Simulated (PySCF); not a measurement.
One molecule, a ladder of functionals, a line

Molecule: SMILES C([C](=C)[GeH2][F])F, C$_{3}$H$_{6}$F$_{2}$Ge.

Atom-mapped SMILES (the numbers label the heavy atoms): `[CH2:1]=[C:2]([CH2:3][F:4])[GeH2:5][F:6]` (H(Xn): hydrogen on atom n). Ha(C1) is cis to C3; Hb(C1) is trans to C3.

GIAO shieldings (ppm, equivalent atoms averaged) in PySCF 2.14 on the PBE0-D3(BJ)/def2-SVP geometry, basis pcSseg-1, gas phase, non-relativistic:

| functional | exact exchange (%) | σ(C3) | σ(F4) | σ(F6) | σ(Ge5) |
| --- | --- | --- | --- | --- | --- |
| BLYP | 0 | 82.8 | 393.8 | 394.8 | 1236.6 |
| BP86 | 0 | 88.3 | 397.3 | 398.0 | 1242.7 |
| PBE | 0 | 88.6 | 395.8 | 398.5 | 1250.9 |
| B3LYP | 20 | 89.7 | 406.9 | 411.5 | 1292.5 |
| PBE0 | 25 | 96.6 | 411.1 | 417.9 | 1321.6 |
| BHandHLYP | 50 | 98.6 | 422.1 | 430.0 | 1378.1 |
| HF | 100 | 112.6 | 440.8 | 450.5 | 1516.5 |

(1) Fit each shielding as a line in the percentage of exact exchange.

(2) What does the line predict for mPW1PW91 (25 %), and what does the run give?

Results:

(1) σ(C3) = 86.7 + 0.26 x (rms 2.4 ppm); σ(F4) = 396.9 + 0.46 x (rms 2.0 ppm); σ(F6) = 399.3 + 0.54 x (rms 3.2 ppm); σ(Ge5) = 1243.9 + 2.73 x (rms 5.8 ppm). The functionals also differ in their semilocal parts, which the line can't hold; Hartree–Fock has no correlation at all.

(2) σ(C3): 93.2 predicted, 95.9 computed; σ(F4): 408.4 predicted, 411.0 computed; σ(F6): 412.8 predicted, 417.5 computed; σ(Ge5): 1312.2 predicted, 1316.1 computed ppm.

Timing: 8 timed runs behind this (inputs of 12 atoms) took 8.3 to 21 s of wall time each (median 16 s), on one thread of Arm Neoverse V2. Among them: HF/pcSseg-1 NMR shielding, 8.3 s; BHandHLYP/pcSseg-1 NMR shielding, 15 s; mPW1PW91/pcSseg-1 NMR shielding, 15 s; B3LYP/pcSseg-1 NMR shielding, 16 s; BP86/pcSseg-1 NMR shielding, 20 s; PBE/pcSseg-1 NMR shielding, 21 s. Each time covers all that its run computed. The hosts were shared, so the times are rough.
